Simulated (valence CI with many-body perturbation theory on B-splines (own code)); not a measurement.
Results of a calculation; reference values are marked as such.
## Energy levels of Bh IV

Level of theory: configuration interaction combined with many-body perturbation theory (CI+MBPT): four valence electrons over a frozen Dirac-Fock core [Rn] 5f14, radial functions for each j: 7 s, 7 p, 8 d, 6 f, 4 g, 1 h, with the one-electron correlation potential Σ1, the two-electron term Σ2, the three-electron term Σ3, Breit, model QED; selected CI, second order for the rest (own B-spline code, finite nucleus).

No measured spectrum was set against this ion. As an estimate, terms of the open shell hold to 2 to 4 % of their energy, and close levels can change places; different configurations can be misplaced against each other by 1,000 to 8,000 cm⁻¹. Among the levels kept, up to 340 cm⁻¹ of a level comes from second order outside the variational space, and about a tenth of that is noise between levels of different J, which matters for small intervals.

Levels 136 to 180 of 209, with energies above the lowest level, (6d3/2^4) J=0. "Leading %" is the weight of the configuration and term that name the level; weights of strongly mixed levels are sums over their largest components and can fall short. In the jj column 3d3/2^4 stands for four electrons in 3d with j = 3/2.

```csv
No.,Configuration,Term,J,E (cm⁻¹),Leading %,Second component,g,Leading jj
136,6d³7p,³G°,3,117471,22,10 % 6d³7p ⁵D°,1.021,6d3/2 6d5/2^2 7p1/2 (31 %)
137,6d³7p,⁵F°,4,117507,23,16 % 6d³7p ³G°,1.195,6d3/2^2 6d5/2 7p3/2 (52 %)
138,6d³7p,⁵D°,1,117588,32,14 % 6d³7p ³D°,1.181,6d3/2^2 6d5/2 7p3/2 (63 %)
139,6d²7s7p,⁵D°,0,118003,36,28 % 6d³7p ⁵D°,,6d3/2^2 7s 7p3/2 (51 %)
140,6d²7s7p,⁵D°,1,118157,27,24 % 6d²7s7p ³D°,0.984,6d3/2^2 7s 7p3/2 (47 %)
141,6d³7p,³F°,2,118389,29,12 % 6d³7p ⁵D°,1.041,6d3/2^2 6d5/2 7p3/2 (52 %)
142,6d³7p,⁵F°,3,118976,35,14 % 6d³7p ⁵D°,1.160,6d3/2^2 6d5/2 7p3/2 (76 %)
143,6d²7s7p,⁵F°,3,119545,14,9 % 6d²7s7p ⁵D°,1.125,6d3/2^2 7s 7p3/2 (50 %)
144,6d³7p,³D°,2,119990,9,8 % 6d³7p ³F°,1.066,6d3/2^2 6d5/2 7p3/2 (15 %)
145,6d³7p,³P°,2,120470,17,14 % 6d³7p ³F°,1.232,6d3/2^2 6d5/2 7p3/2 (65 %)
146,6d²7s7p,⁵D°,0,120723,42,28 % 6d³7p ³P°,,6d3/2^2 6d5/2 7p3/2 (40 %)
147,6d³7p,⁵P°,3,121195,15,14 % 6d³7p ³D°,1.223,6d3/2^2 6d5/2 7p3/2 (50 %)
148,6d³7p,³F°,4,121478,17,17 % 6d²7s7p ³H°,1.102,6d3/2 6d5/2 7s 7p1/2 (22 %)
149,6d³7p,³H°,5,121712,28,15 % 6d³7p ⁵F°,1.149,6d3/2^2 6d5/2 7p3/2 (39 %)
150,6d²7s7p,⁵D°,1,122303,27,12 % 6d³7p ¹P°,1.009,6d3/2^2 7s 7p3/2 (35 %)
151,6d³7p,⁵G°,5,122425,28,14 % 6d²7s7p ⁵G°,1.170,6d3/2^2 6d5/2 7p3/2 (35 %)
152,6d³7p,³G°,4,122434,13,9 % 6d²7s7p ³F°,1.146,6d3/2^2 7s 7p3/2 (41 %)
153,6d²7s7p,³F°,2,122466,21,12 % 6d³7p ³D°,1.106,6d5/2^2 7s 7p1/2 (27 %)
154,6d³7p,³F°,3,122849,27,14 % 6d²7s7p ³G°,1.043,6d3/2^2 6d5/2 7p3/2 (30 %)
155,6d³7p,³H°,6,123453,43,35 % 6d³7p ⁵G°,1.195,6d3/2^2 6d5/2 7p3/2 (76 %)
156,6d²7s7p,³D°,1,123692,13,11 % 6d³7p ³D°,1.022,6d5/2^3 7p1/2 (22 %)
157,6d³7p,³F°,2,123777,12,12 % 6d³7p ⁵D°,1.175,6d3/2^2 6d5/2 7p3/2 (39 %)
158,6d³7p,¹D°,2,124362,17,12 % 6d³7p ³D°,1.195,6d3/2^2 6d5/2 7p3/2 (57 %)
159,6d²7s7p,³F°,3,124450,12,10 % 6d7s²7p ³F°,1.158,6d5/2^2 7s 7p1/2 (24 %)
160,6d³7p,¹F°,3,124549,14,13 % 6d³7p ³F°,1.025,6d3/2^2 6d5/2 7p3/2 (38 %)
161,6d³7p,³G°,4,124681,36,16 % 6d³7p ⁵F°,1.109,6d3/2^2 6d5/2 7p3/2 (69 %)
162,6d³7p,³P°,1,125160,31,12 % 6d³7p ³S°,1.470,6d3/2^2 6d5/2 7p3/2 (63 %)
163,6d³7p,³F°,4,125768,30,14 % 6d³7p ³H°,1.096,6d3/2^2 6d5/2 7p3/2 (76 %)
164,6d³7p,³F°,3,126284,19,12 % 6d³7p ⁵D°,1.131,6d3/2^2 6d5/2 7p3/2 (38 %)
165,6d³7p,³H°,5,126690,31,28 % 6d³7p ¹H°,1.109,6d3/2^2 6d5/2 7p3/2 (49 %)
166,6d²7s7p,³P°,0,127207,36,19 % 6d²7s7p ¹S°,,6d3/2 6d5/2 7s 7p1/2 (45 %)
167,6d²7s7p,³F°,4,127799,17,16 % 6d³7p ³G°,1.140,6d5/2^3 7p1/2 (28 %)
168,6d³7p,³D°,2,127938,15,9 % 6d³7p ³F°,1.148,6d3/2 6d5/2^2 7p1/2 (31 %)
169,6d²7s7p,⁵G°,5,128759,23,15 % 6d³7p ³G°,1.149,6d3/2^2 6d5/2 7p3/2 (32 %)
170,6d²7s7p,³D°,1,130342,22,22 % 6d³7p ³D°,0.920,6d3/2 6d5/2 7s 7p1/2 (28 %)
171,6d²7s7p,⁵F°,4,131314,20,14 % 6d²7s7p ⁵G°,1.245,6d3/2 6d5/2 7s 7p3/2 (55 %)
172,6d³7p,³F°,3,132414,15,9 % 6d²7s7p ⁵D°,1.168,6d3/2 6d5/2^2 7p3/2 (43 %)
173,6d²7s7p,³P°,2,132846,19,14 % 6d²7s7p ⁵D°,1.310,6d5/2^2 7s 7p1/2 (26 %)
174,6d²7s7p,³G°,3,132983,15,11 % 6d²7s7p ³F°,1.094,6d5/2^2 7s 7p1/2 (26 %)
175,6d²7s7p,⁵F°,5,133102,34,20 % 6d²7s7p ⁵G°,1.249,6d3/2 6d5/2 7s 7p3/2 (55 %)
176,6d²7s7p,³G°,4,133144,18,15 % 6d²7s7p ³F°,1.137,6d5/2^2 7s 7p1/2 (44 %)
177,6d²7s7p,⁵P°,2,133179,23,9 % 6d²7s7p ⁵D°,1.498,6d3/2^2 7s 7p3/2 (45 %)
178,6d³7p,³P°,1,133602,17,9 % 6d²7s7p ⁵D°,1.390,6d3/2 6d5/2^2 7p3/2 (45 %)
179,6d³7p,³F°,2,133844,22,13 % 6d²7s7p ³F°,1.029,6d3/2 6d5/2^2 7p3/2 (47 %)
180,6d²7s7p,³F°,3,134122,17,10 % 6d³7p ³G°,1.120,6d3/2 6d5/2^2 7p3/2 (30 %)
```

Where two levels of one J and parity lie close, their mixing, g and order are uncertain.

Time and hardware: the run behind this took 5.8 min of wall time on one thread of Intel Xeon Platinum 8488C (Sapphire Rapids). The host was shared with other jobs, which can slow a run.
